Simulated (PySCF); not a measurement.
A side-by-side comparison of computed properties.

First species: C5H7NO.
SMILES: `O=C[C@@H]1CC=NC1`

Second species: C4H2F3N3O.
SMILES with atom numbers: `[O:1]=[C:2]([c:3]1[n:4][cH:5][nH:6][n:7]1)[C:8]([F:9])([F:10])[F:11]` (hydrogens: H12 on C5; H13 on N6)

Levels: PBE0/def2-SVPD for HOMO energy, LUMO energy, HOMO–LUMO gap and static isotropic polarisability; TDDFT PBE0/def2-SVPD for lowest singlet excitation; TDA PBE0/def2-SVPD for lowest triplet excitation (Tamm–Dancoff). Geometries: GFN2-xTB. All species are isolated and taken at one optimised geometry, non-relativistic unless stated; the electronic structure was computed with PySCF and density fitting.

Dipoles, sizes and rotational constants follow the conformer. The torsions of the flexible species, by atom-mapped SMILES:
- `[O:1]=[C:2]([c:3]1[n:4][cH:5][nH:6][n:7]1)[C:8]([F:9])([F:10])[F:11]`: O1–C2–C3–N4 180°, O1–C2–C8–F9 -120°

The conformers of `O=C[C@@H]1CC=NC1` aren't listed.

| property | column X | column Y |
| --- | --- | --- |
| HOMO energy | -7.54 eV | -8.52 eV |
| LUMO energy | -0.96 eV | -2.61 eV |
| HOMO–LUMO gap | 6.58 eV | 5.91 eV |
| lowest singlet excitation | 4.40 eV | 3.81 eV |
| lowest triplet excitation (Tamm–Dancoff) | 3.77 eV | 3.21 eV |
| static isotropic polarisability | 64.6 au | 70.9 au |

Problem. Which column belongs to which species?

Solution. Column X is the first species and column Y the second. The first has 14 atoms and 52 electrons, the second 13 and 82.

Problem. How does each property change from the first species to the second?

Solution. HOMO energy -0.98 eV; LUMO energy -1.65 eV; HOMO–LUMO gap -0.67 eV; lowest singlet excitation -0.59 eV; lowest triplet excitation (Tamm–Dancoff) -0.56 eV; static isotropic polarisability +6.3 au.

On the first: The polarisability is 9.57 Å³ as a volume (1 au = 0.148185 Å³), or 1.24 au for each of the 52 electrons. The 6 singlets span 4.40 to 7.06 eV, and their oscillator strengths add up to 0.07.

On the second: The principal polarisabilities are 46.5, 71.1 and 95.2 au; their mean is the isotropic value. No computed singlet falls in the visible range (750 to 380 nm, 1.65 to 3.26 eV); S1 lies 0.55 eV above its blue end.

Of two timed runs behind this (TDDFT PBE0/def2-SVPD; inputs of 13 to 14 atoms), the shorter took 53 s of wall time and the longer 56 s, on one thread of Arm Neoverse N1 or Intel Xeon Platinum 8488C. The hosts were shared, so the times are rough.
